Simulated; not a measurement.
Reactions of `[CH3][AlH][N]=C=O`.

Program: an electronic-structure code. Geometries: PBE0-D4/def2-TZVP. ΔE: electronic, gas phase. CCSD(T)/CBS adds triple-zeta CCSD(T) − MP2 to the extrapolated MP2 energy (def2 sets, frozen cores). This one scheme is used for every species. Double bonds are as drawn, so ΔE can hold a change between cis and trans. Functionals use def2-TZVPP. Elements past krypton have def2 core potentials. For Ge, Se, Sn outer-core shells are correlated without core-valence functions, which leaves a few kJ/mol of doubt a bond. Scalar relativity is left out up to krypton. One conformer a species, not always the lowest. Close contacts that the SMILES don't draw, and that count in the energies: H···Al 1.94 Å in `B[Se][AlH][CH3]`.

```tsv
reaction	PBE0-D4 (kJ/mol)	MP2/CBS(def2) (kJ/mol)	ωB97X-V (kJ/mol)	CCSD(T)/CBS(def2) (kJ/mol)
`[CH3][AlH][N]=C=O` + `B/C(C)=C/Cl` → `O=C=[N][AlH][Cl]` + `B/C(C)=C/C`	-166	-173	-171	-172
`[CH3][AlH][N]=C=O` + `B[SiH2]C[SiH3]` → `B[SiH2][CH2][AlH][CH3]` + `O=C=N[SiH3]`	56	57	60	59
`[CH3][AlH][N]=C=O` + H₂ → `[CH3][AlH2]` + `N=C=O`	132	148	134	139
`[CH3][AlH][N]=C=O` + `[SiH3]N[SiH3]` → `[CH3][AlH][N]([SiH3])[SiH3]` + `N=C=O`	42	44	46	43
`[CH3][AlH][N]=C=O` + `FC[S][SnH2][Cl]` → `[CH3][AlH][S]CF` + `O=C=[N][SnH2][Cl]`	52	54	50	51
`[CH3][AlH][N]=C=O` + `N=CO` → `COC=N` + `O=C=[N][AlH2]`	93	97	85	92
`[CH3][AlH][N]=C=O` + `O[SiH2][SiH3]` → `[CH3][AlH][O][SiH2][SiH3]` + `N=C=O`	-14	-14	-15	-15
`[CH3][AlH][N]=C=O` + `B[SeH]` → `B[Se][AlH][CH3]` + `N=C=O`	18	20	33	24
`[CH3][AlH][N]=C=O` + `O[SiH2][SiH2][SnH3]` → `[CH3][AlH][SiH2][SnH3]` + `O=C=N[SiH2]O`	36	37	37	36
`[CH3][AlH][N]=C=O` + `C[O][GeH]([SH])[Cl]` → `C[O][GeH]([Cl])[S]C` + `O=C=[N][AlH2]`	58	57	56	58
```

Largest T1 diagnostic: 0.018, for `N=C=O`.

Wall times of runs on species here (2 to 15 atoms): PBE0-D4/def2-TZVPP single point (27 runs), 0.05 to 7 s each on 2 to 4 threads, plus one NVIDIA H100 GPU for 2 of the runs; PBE0-D4/def2-TZVP vibrational analysis (15 runs), 0.15 s to 2.8 min each on 2 to 4 threads. They ran on various AMD EPYC, Arm Neoverse and Intel Xeon processors (where recorded). Some hosts and some GPUs were shared, so the times are rough. The program was a development build.
